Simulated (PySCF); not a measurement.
The aim was a calculation of C₆H₁₃, doublet, at a GFN2-xTB geometry with CCSD/STO-3G (PySCF).

The PySCF input:
```python
from pyscf import gto, scf, cc

mol = gto.Mole()
mol.atom = '''
C    -2.98430396   -0.66041146   -0.04973240
C    -1.58600614   -0.51915247    0.38081968
C    -0.85691671    0.60359329   -0.40073596
C     0.57074552    0.84124676    0.08712427
C     1.52002337   -0.31817981   -0.20726247
C     2.95401446    0.02034191    0.18271071
H    -3.22259204   -1.20158113   -0.94514443
H    -3.76064498   -0.08153014    0.41167488
H    -1,53785710   -0.27248627    1.44434508
H    -1.04629639   -1.45351122    0.20928618
H    -0.84553535    0.34537543   -1.46144559
H    -1.43041506    1.52616864   -0.28778204
H     0.55920612    1.03502542    1.16245642
H     0.95525016    1.73927111   -0.40434564
H     1.48038554   -0.55392746   -1.27334677
H     1.20274833   -1.20545720    0.34319572
H     3.61586505   -0.81709521   -0.02581457
H     3.01601134    0.25037650    1.24428674
H     3.30853527    0.88474228   -0.37490878
'''
mol.basis = 'sto-3g'
mol.spin = 1
mol.verbose = 4
mol.build()

mf = scf.UHF(mol)
mf.kernel()

mycc = cc.CCSD(mf)
mycc.kernel()
print('E(CCSD) = %.10f' % mycc.e_tot)
mf.analyze()
```

What the program printed (banner, timings and long lists left out):

```
PySCF version 2.14.0

[INPUT] verbose = 4
[INPUT] num. atoms = 19
[INPUT] num. electrons = 49
[INPUT] charge = 0
[INPUT] spin (= nelec alpha-beta = 2S) = 1
[INPUT] symmetry False subgroup None
[INPUT] Mole.unit = angstrom
[INPUT] Symbol           X                Y                Z      unit          X                Y                Z       unit  Magmom
[...]
nuclear repulsion = 229.055880114385
number of shells = 31
number of NR pGTOs = 129
number of NR cGTOs = 43
basis = sto-3g
ecp = {}

******** <class 'pyscf.scf.uhf.UHF'> ********
method = UHF
initial guess = minao
damping factor = 0
level_shift factor = 0
DIIS = <class 'pyscf.scf.diis.CDIIS'>
diis_start_cycle = 1
diis_space = 8
diis_damp = 0
SCF conv_tol = 1e-09
SCF conv_tol_grad = None
SCF max_cycles = 50
direct_scf = True
direct_scf_tol = 1e-13
number electrons alpha = 25  beta = 24
Set gradient conv threshold to 3.16228e-05
init E= -232.396293355274

cycle= 1 E= -231.652886894611  delta_E= 0.743  |g|= 0.237  |ddm|= 3.54
cycle= 2 E= -231.690399363451  delta_E= -0.0375  |g|= 0.151  |ddm|= 0.547
cycle= 3 E= -231.703087333683  delta_E= -0.0127  |g|= 0.0331  |ddm|=  0.2
cycle= 4 E= -231.704497998174  delta_E= -0.00141  |g|= 0.0104  |ddm|= 0.09
cycle= 5 E= -231.704638229099  delta_E= -0.00014  |g|= 0.00627  |ddm|= 0.0208
cycle= 6 E= -231.704722413684  delta_E= -8.42e-05  |g|= 0.0021  |ddm|= 0.0254
cycle= 7 E= -231.704731180803  delta_E= -8.77e-06  |g|= 0.000361  |ddm|= 0.00983
cycle= 8 E= -231.704731415777  delta_E= -2.35e-07  |g|= 8.79e-05  |ddm|= 0.00118
cycle= 9 E= -231.704731432746  delta_E= -1.7e-08  |g|= 1.99e-05  |ddm|= 0.000277
cycle= 10 E= -231.704731433443  delta_E= -6.97e-10  |g|= 4.16e-06  |ddm|= 6.41e-05
Extra cycle  E= -231.704731433466  delta_E= -2.3e-11  |g|= 1.76e-06  |ddm|= 8.64e-06
converged SCF energy = -231.704731433466  <S^2> = 0.75  2S+1 = 2

******** <class 'pyscf.cc.uccsd.UCCSD'> ********
CC2 = 0
CCSD nocc = (np.int64(25), np.int64(24)), nmo = (43, 43)
max_cycle = 50
direct = 0
conv_tol = 1e-07
conv_tol_normt = 1e-06
diis_space = 6
diis_start_cycle = 0
diis_start_energy_diff = 1e+09
Init t2, MP2 energy = -0.359766326360176
Init E_corr(UCCSD) = -0.359766326364097
cycle = 1  E_corr(UCCSD) = -0.42852770575033  dE = -0.0687613794  norm(t1,t2) = 0.138583
cycle = 2  E_corr(UCCSD) = -0.45503095787867  dE = -0.0265032521  norm(t1,t2) = 0.0813519
cycle = 3  E_corr(UCCSD) = -0.486874951607691  dE = -0.0318439937  norm(t1,t2) = 0.0561638
[...]
E(UCCSD) = -232.190420988701  E_corr = -0.4856895552353042
E(CCSD) = -232.1904209887
Total Energy =                        -231.704731433465668
[...]
spin_pop of  9 H 1s        0.00000
spin_pop of  10 H 1s       -0.00000
spin_pop of  11 H 1s       -0.00000
spin_pop of  12 H 1s        0.00000
spin_pop of  13 H 1s        0.00000
spin_pop of  14 H 1s       -0.00000
spin_pop of  15 H 1s        0.00000
spin_pop of  16 H 1s       -0.00000
spin_pop of  17 H 1s       -0.00000
spin_pop of  18 H 1s        0.00000
 ** Mulliken Spin Density (per atom)  **
spin density of  0 C =      0.00000
spin density of  1 C =     -0.00000
spin density of  2 C =      0.00000
spin density of  3 C =     -0.00000
spin density of  4 C =     -0.00000
spin density of  5 C =     -0.00000
spin density of  6 H =     -0.00000
spin density of  7 H =     -0.00000
spin density of  8 H =      1.00000
spin density of  9 H =      0.00000
spin density of  10 H =     -0.00000
spin density of  11 H =     -0.00000
spin density of  12 H =      0.00000
spin density of  13 H =      0.00000
spin density of  14 H =     -0.00000
spin density of  15 H =      0.00000
spin density of  16 H =     -0.00000
spin density of  17 H =     -0.00000
spin density of  18 H =      0.00000
 ** Mulliken pop alpha/beta on meta-lowdin orthogonal AOs **
 ** Mulliken pop       alpha | beta **
In total            25.00000 | 24.00000
 ** Mulliken atomic charges   ( Nelec_alpha | Nelec_beta ) **
charge of  0C =     -0.02481  (     3.01241      3.01241 )
charge of  1C =     -0.09166  (     3.04583      3.04583 )
charge of  2C =     -0.02162  (     3.01081      3.01081 )
charge of  3C =     -0.04568  (     3.02284      3.02284 )
charge of  4C =     -0.04235  (     3.02117      3.02117 )
charge of  5C =     -0.10103  (     3.05051      3.05051 )
charge of  6H =      0.04478  (     0.47761      0.47761 )
charge of  7H =      0.03332  (     0.48334      0.48334 )
charge of  8H =      0.00000  (     1.00000      0.00000 )
charge of  9H =     -0.00349  (     0.50175      0.50175 )
charge of  10H =      0.03038  (     0.48481      0.48481 )
charge of  11H =      0.02969  (     0.48515      0.48515 )
charge of  12H =      0.02739  (     0.48630      0.48630 )
charge of  13H =      0.02208  (     0.48896      0.48896 )
charge of  14H =      0.02271  (     0.48864      0.48864 )
charge of  15H =      0.02813  (     0.48593      0.48593 )
charge of  16H =      0.03116  (     0.48442      0.48442 )
charge of  17H =      0.03101  (     0.48450      0.48450 )
charge of  18H =      0.02997  (     0.48501      0.48501 )
Dipole moment(X, Y, Z, Debye): -0.48981,  0.04830, -0.76073
```

Q: Diagnose this run.

A: A coordinate of atom 9 has a decimal comma. The run ends without an error, but with the wrong result: -232.19042 Eh against -232.37161 Eh for the correct input (113.7 kcal/mol). Signs: nuclear repulsion 229.06 Eh in place of 239.73 Eh; <S^2> 0.75 in place of 0.76. Mend: use a decimal point.
```diff
-H    -1,53785710   -0.27248627    1.44434508
+    H    -1.53785710   -0.27248627    1.44434508
```
